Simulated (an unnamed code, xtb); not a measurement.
Lewis adduct: BFH2 (SMILES BF) (first 4 atoms) with NH3 (SMILES N); geometry from B3LYP-D3(BJ)/def2-TZVP, rigid monomers moved along the line of their centres of mass till B1···N5 is 1.52 Å.
(charge 0, multiplicity 1):
```xyz
8

B     -0.126    -0.373     1.437
F      0.937     0.379     0.922
H     -1.221     0.094     1.209
H     -0.026    -1.566     1.253
N      0.091    -0.177     2.931
H      0.041     0.806     3.185
H      0.998    -0.533     3.222
H     -0.633    -0.681     3.434
```

Counterpoise-corrected where a basis set is named; no monomer relaxation.

Cores are frozen in the correlated methods. CBS(a, b) extrapolates the correlation energy as X⁻³ and adds the Hartree–Fock energy of set b.

Run with the unnamed code (Gaussian orbitals); xtb for the GFN methods. Each number belongs to the level named beside it.

Q: Estimate the interaction energy that GFN2-xTB returns for this input.

A: -1189 meV

Q: Give the interaction energy at the level MP2/CBS(aug-cc-pVDZ, aug-cc-pVTZ) + ΔCCSD(T)/aug-cc-pVDZ.

A: -1423 meV

Q: Estimate the interaction energy that B3LYP/def2-TZVPPD returns for this input.

A: -1316 meV

The unnamed code is a first-principles code.
